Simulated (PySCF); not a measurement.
Species: C3H11NSi2.
Numbering: `[CH3:1][NH:2][SiH:3]1[CH2:4][SiH2:5][CH2:6]1` (hydrogens: H7, H8, H9 on C1; H10 on N2; H11 on Si3; H12, H13 on C4; H14, H15 on Si5; H16, H17 on C6)

The calculation used PBE0-D3(BJ)/def2-SVP geometry optimisation, gas phase (PySCF 2.14.0).

Q: What internal coordinates does the optimisation give?

A: 
```json
{"bond": "C1–N2", "length (Å)": "1.443"}
{"bond": "N2–Si3", "length (Å)": "1.732"}
{"bond": "Si3–C4, Si3–C6", "length (Å)": "1.898"}
{"bond": "C4–Si5, Si5–C6", "length (Å)": "1.907"}
{"bond": "C1–H7, C1–H8, C1–H9", "length (Å)": "1.104"}
{"bond": "N2–H10", "length (Å)": "1.015"}
{"bond": "Si3–H11", "length (Å)": "1.505"}
{"bond": "C4–H12, C6–H16", "length (Å)": "1.100"}
{"bond": "C4–H13, C6–H17", "length (Å)": "1.101"}
{"bond": "Si5–H14", "length (Å)": "1.497"}
{"bond": "Si5–H15", "length (Å)": "1.496"}
```

Bonds in one row agree within 0.01 Å and their mean is given. A selection of angles:
```json
{"angle": "N2–C1–H7", "degrees": "111.4"}
{"angle": "N2–C1–H8", "degrees": "109.7"}
{"angle": "N2–C1–H9", "degrees": "114.3"}
{"angle": "H7–C1–H8", "degrees": "106.6"}
{"angle": "C1–N2–Si3", "degrees": "124.0"}
{"angle": "C1–N2–H10", "degrees": "114.0"}
{"angle": "Si3–N2–H10", "degrees": "116.5"}
{"angle": "N2–Si3–C4", "degrees": "110.8"}
{"angle": "N2–Si3–H11", "degrees": "115.1"}
{"angle": "C4–Si3–C6", "degrees": "93.0"}
{"angle": "C4–Si3–H11", "degrees": "112.5"}
{"angle": "C6–Si3–H11", "degrees": "111.3"}
{"angle": "Si3–C4–Si5", "degrees": "87.3"}
{"angle": "Si3–C4–H12", "degrees": "116.1"}
{"angle": "Si3–C4–H13", "degrees": "114.4"}
{"angle": "Si5–C4–H12", "degrees": "115.3"}
{"angle": "Si5–C4–H13", "degrees": "113.9"}
{"angle": "H12–C4–H13", "degrees": "108.7"}
{"angle": "C4–Si5–C6", "degrees": "92.5"}
{"angle": "C4–Si5–H14", "degrees": "113.5"}
{"angle": "C4–Si5–H15", "degrees": "114.0"}
{"angle": "H14–Si5–H15", "degrees": "108.6"}
```

Torsions: C1–N2–Si3–C4 -165° (antiperiplanar); N2–Si3–C4–Si5 116° (anticlinal); Si3–C4–Si5–C6 -1° (synperiplanar); C4–Si5–C6–Si3 1° (synperiplanar); N2–Si3–C6–Si5 -115° (anticlinal). The mirror-image conformer, all signs reversed, is as good.

The 4-membered ring Si3–C4–Si5–C6 has internal angles of 87.2° to 93.0° (sum 360°, against 360° for a flat polygon); it is planar, 0.01 Å rms from its mean plane, widest ring torsion 1°. Si5 (SiH2 silicon) has angles from 92.5° to 114.1°. Si3 (SiH silicon) has angles from 93.0° to 115.1°. N2 (silicon-bound nitrogen) has angles 124.0°, 116.5° and 114.0°, sum 354.5°, 0.18 Å off the plane of its three neighbours.

Point group: C1 (no symmetry element, even within 0.4 Å). No PBE0-D3(BJ)/def2-SVP frequencies stand behind this structure, so it isn't proved a minimum. The numbers are those of one conformer.

The PBE0-D3(BJ)/def2-SVP geometry optimisation behind this (17 atoms in its input) took 51 s on one thread (processor not recorded).
